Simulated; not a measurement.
Consider the ligand exchange at the In–C bond: `C[C](=N)[InH][Cl]` + NH₃ → `[NH2][InH][Cl]` + `CC=N`.

Isolated molecules relaxed with PBE0-D4/def2-TZVP; ΔE leaves out vibrations. CCSD(T)/CBS is the MP2 limit (def2-TZVPP, def2-QZVPP) plus CCSD(T) − MP2 in def2-TZVPP, frozen cores. This one scheme is used for every species. Functionals use def2-TZVPP. def2 core potentials past Kr. For In outer-core shells are correlated without core-valence functions, which leaves a few kJ/mol of doubt a bond. Each species was taken in one conformer, which may not be the lowest.

```csv
level,ΔE (kJ/mol),difference from CCSD(T)/CBS
LDA (SPW92),-17.4,11.7
BLYP-D4,-16.7,12.4
r2SCAN-D4,-23.6,5.5
PBE0-D4,-23.7,5.4
BHLYP-D4,-31.4,-2.3
B2PLYP,-30.6,-1.5
PBE-QIDH,-30.8,-1.7
r2SCAN0,-29.7,-0.6
BHLYP,-38.5,-9.4
HF/def2-SVP,-43.5,-14.4
MP2/def2-SVP,-30.5,-1.4
SCS-MP2/def2-TZVPP,-31.8,-2.7
CCSD(T)/def2-TZVPP,-28.1,1.0
SCS-MP2/def2-QZVPP,-32.7,-3.6
MP2/CBS(def2),-27.7,1.4
CCSD/CBS(def2),-33.6,-4.5
CCSD(T)/CBS,-29.1,0
```

(1) What do rigid-rotor, harmonic-oscillator terms from PBE0-D4/def2-TZVP frequencies (298.15 K, 1 bar) make of the CCSD(T)/CBS value? (Best estimate.)

Largest T1 diagnostic among the species: 0.014.

## Answers

(1) Computed: ΔZPE = +1.5 kJ/mol, ΔH = -30.3 kJ/mol, ΔS = 18 J/(mol·K), ΔG = -35.6 kJ/mol.

In def2-TZVPP, CCSD(T) changes the Hartree–Fock value by +23.0 kJ/mol (the triples alone add +4.6 kJ/mol) and MP2 changes it by +24.4 kJ/mol. From r2SCAN to r2SCAN0 (25 % exact exchange), in def2-TZVPP and without D4, ΔE moves by −4.9 kJ/mol.

CCSD(T)/CBS has its own doubt, a few kJ/mol and more with outer-core shells, so smaller differences from it don't rank the levels.

Wall times of runs on species here (4 to 10 atoms): BLYP-D4/def2-TZVPP single point (4 runs), 0.46 to 3.6 s each; CCSD(T)/def2-SVP single point (4 runs), 0.51 to 5.5 s each; MP2/def2-QZVPP single point (3 runs), 6.5 to 19 s each; PBE0-D4/def2-TZVP vibrational analysis (4 runs), 7.5 s to 2.1 min each. They ran on 2 to 4 threads of AMD EPYC 7R13 or Intel Xeon Platinum 8488C (where recorded). Some hosts were shared, and the program was a development build.
